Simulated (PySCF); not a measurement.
Isomers of C5H15N3Si, mass 145.104 u with the commonest isotopes. Theory: PBE0/pcSseg-1 in PySCF (dipole) on a GFN2-xTB geometry, gas phase. One conformer each, none proved a minimum here; rigid rotors.

Question: Order these by rotational constant B, smallest first.
A. `[CH3:1][N:2]1[CH2:3][CH2:4][Si@@:5]1([NH2:6])[CH2:7][CH2:8][NH2:9]` with C4–Si5–N6–H -28° and 116°, C4–Si5–C7–C8 -90°, Si5–C7–C8–N9 -67°, C7–C8–N9–H -178° and -60°
B. `[CH3:1][C:2]1([NH:3][Si:4]([CH3:5])([NH2:6])[NH2:7])[CH2:8][CH2:9]1` with C1–C2–N3–Si4 112°, C2–N3–Si4–C5 -46°, N3–Si4–N6–H 56° and -169°, N3–Si4–N7–H 56° and -172°
C. `[CH2:1]=[C:2]([SiH2:3][NH2:4])[N:5]([CH3:6])[CH2:7][CH2:8][NH2:9]` with C1–C2–Si3–N4 119°, C2–Si3–N4–H -13° and -158°, C1–C2–N5–C6 3°, C2–N5–C7–C8 82°, N5–C7–C8–N9 -63°

Answer: A (817.1 MHz), B (918.7 MHz), C (1231 MHz).

Question: Order these by dipole moment, largest first.
A. `[CH3:1][N:2]1[CH2:3][CH2:4][Si@@:5]1([NH2:6])[CH2:7][CH2:8][NH2:9]` with C4–Si5–N6–H -28° and 116°, C4–Si5–C7–C8 -90°, Si5–C7–C8–N9 -67°, C7–C8–N9–H -178° and -60°
B. `[CH2:1]=[C:2]([SiH2:3][NH2:4])[N:5]([CH3:6])[CH2:7][CH2:8][NH2:9]` with C1–C2–Si3–N4 119°, C2–Si3–N4–H -13° and -158°, C1–C2–N5–C6 3°, C2–N5–C7–C8 82°, N5–C7–C8–N9 -63°
C. `[CH3:1][C:2]1([NH:3][Si:4]([CH3:5])([NH2:6])[NH2:7])[CH2:8][CH2:9]1` with C1–C2–N3–Si4 112°, C2–N3–Si4–C5 -46°, N3–Si4–N6–H 56° and -169°, N3–Si4–N7–H 56° and -172°

Answer: B (2.94 D), A (2.30 D), C (1.46 D).

Question: Order these by radius of gyration √(Σ m r²/M), largest first.
A. `[CH3:1][N:2]1[CH2:3][CH2:4][Si@@:5]1([NH2:6])[CH2:7][CH2:8][NH2:9]` with C4–Si5–N6–H -28° and 116°, C4–Si5–C7–C8 -90°, Si5–C7–C8–N9 -67°, C7–C8–N9–H -178° and -60°
B. `[CH2:1]=[C:2]([SiH2:3][NH2:4])[N:5]([CH3:6])[CH2:7][CH2:8][NH2:9]` with C1–C2–Si3–N4 119°, C2–Si3–N4–H -13° and -158°, C1–C2–N5–C6 3°, C2–N5–C7–C8 82°, N5–C7–C8–N9 -63°
C. `[CH3:1][C:2]1([NH:3][Si:4]([CH3:5])([NH2:6])[NH2:7])[CH2:8][CH2:9]1` with C1–C2–N3–Si4 112°, C2–N3–Si4–C5 -46°, N3–Si4–N6–H 56° and -169°, N3–Si4–N7–H 56° and -172°

Answer: A (2.253 Å), C (2.179 Å), B (2.121 Å).

| SMILES | point group | Ia (u·Å²) | Ib (u·Å²) | Ic (u·Å²) | κ | μa (D) | μb (D) | μc (D) |
| --- | --- | --- | --- | --- | --- | --- | --- | --- |
| CN1CC[Si@@]1(N)CCN | C1 | 207.70 | 618.50 | 646.48 | -0.96 | 2.28 | 0.06 | 0.25 |
| CC1(N[Si](C)(N)N)CC1 | C1 | 242.59 | 550.13 | 585.66 | -0.91 | 1.38 | 0.40 | 0.23 |
| C=C([SiH2]N)N(C)CCN | C1 | 321.65 | 410.38 | 573.95 | 0.02 | 2.40 | 1.34 | 1.07 |

Timing: 3 timed runs behind this (PBE0/pcSseg-1 NMR shielding; inputs of 24 atoms) took 88 s to 2.8 min of wall time each, on one thread of Arm Neoverse N1 or Intel Xeon at 2.5 GHz. The hosts were shared with other jobs.
